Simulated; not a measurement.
## Ligand exchange: C2H5BrSn + BBrCl2 → C2H5ClSn + BBr2Cl

Species: C2H5BrSn `C[CH2][Sn][Br]`, singlet; BBrCl2 (bromodichloroborane) `ClB(Cl)Br`, singlet; C2H5ClSn `C[CH2][Sn][Cl]`, singlet; BBr2Cl (dibromo(chloro)borane) `ClB(Br)Br`, singlet. The partners trade Br for Cl: Sn–Br and B–Cl bonds give way to Sn–Cl and B–Br.

Shapes, held fixed at every level: PBE0-D4/def2-TZVP. Flexible molecules stand in one conformer, not always the lowest. Programs: an electronic-structure code. The zero-point and thermal change to 298 K, harmonic and unscaled (PBE0-D4/def2-TZVP), is -0.6 kJ/mol.

```csv
level,kind,ΔH(298 K) (kJ/mol),less CCSD(T)/def2-TZVPP,core time (sum over the molecules)
PBE-D4/def2-TZVPP,GGA,+24.4,+1.4,37 s
B3LYP-D4/def2-TZVPP,global hybrid,+25.4,+2.4,72 s
BHLYP-D4/def2-TZVPP,global hybrid,+27.4,+4.4,52 s
PBE0-D4/def2-TZVPP,global hybrid,+26.0,+3.0,49 s
MP2/def2-TZVPP,perturbation theory,+22.4,-0.6,–
CCSD/def2-TZVPP,coupled cluster or CI,+23.6,+0.6,–
CCSD(T)/def2-TZVPP,coupled cluster or CI,+23.0,0.0,35 min
```

The highest level, CCSD(T)/def2-TZVPP, gives ΔH(298 K) = +23.0 kJ/mol; the levels span +22.4 to +27.4. The column of differences is taken from that level and isn't an error. No measured value is set beside it here. For atoms past krypton def2 sets carry core potentials with scalar relativity. Relativity is left out for Br. Outer-core shells of Br, Sn are correlated, in sets that cover them unevenly. Core time is wall time times threads, on shared x86 and Arm servers, and rough.

Cost: 24 timed runs behind this (inputs of 4 to 9 atoms) took 1.2 s to 2.1 min of wall time each (median 3.7 s), on 2 to 4 threads of various AMD EPYC, Arm Neoverse and Intel Xeon processors (where recorded), plus one NVIDIA H100 GPU for one of the runs. Some hosts and some GPUs were shared, so the times are rough. The program was a development build.
